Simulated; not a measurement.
Input (RPA@PBE/cc-pVQZ):

Input:
```yaml
crystal:
  periodic: [false, false, false]
  atoms:
    - {symbol: C, position_ang: [1.89810304, -0.00695638, -0.13375735]}
    - {symbol: C, position_ang: [0.71704237, -0.18849680, 0.06093693]}
    - {symbol: C, position_ang: [-0.77587317, -0.34474074, 0.26312233]}
    - {symbol: O, position_ang: [-1.51511058, 0.61783038, -0.26041654]}
    - {symbol: H, position_ang: [2.92521377, 0.18217212, -0.32181517]}
    - {symbol: H, position_ang: [-0.86507089, -0.48866269, 1.38731378]}
    - {symbol: H, position_ang: [-0.97489164, -1.39498896, -0.12397777]}
basis:
  gaussian:
    orbitals: cc-pVQZ
hamiltonian:
  xc: pbe
total_charge: -1
magnetization: {spin_polarized: false}
correlation: {method: rpa, electrons: outside_noble_gas}
```

Output:

```
WARN dft: RAYON_NUM_THREADS=4 ignored (pool sized by the plan → 4); use --threads N
Functional definition: PBE
integrals: 1.07 GiB planned
1840 factors; integrals over basis functions are off by at most 1.1e-3 eV
mean field: 2.16 GiB planned
mean field evaluation 1: about -5195.4702 eV, gradient 4.7e1 eV
mean field evaluation 2: about -5195.4711 eV, gradient 4.7e1 eV
mean field evaluation 4: about -5198.1706 eV, gradient 3.5e1 eV
mean field evaluation 8: about -5200.5004 eV, gradient 4.0e-1 eV
mean field evaluation 16: about -5200.5005 eV, gradient 2.0e-4 eV
mean field evaluation 32: about -5200.3805 eV, gradient 2.4e0 eV
mean field -5200.50049239 eV, -191.1148680693 hartree, gradient 7.8e-7 eV, S^2 0.000000; 1 other end points of the search recorded, 0 dependent functions left out
4 core orbitals not correlated
reference -5173.70632918 eV, -190.1302007334 hartree; 11, 11 occupied and 295, 295 virtual orbitals, 1840 factors
Total energy: -5207.22601487 eV, -191.3620264618 hartree
```
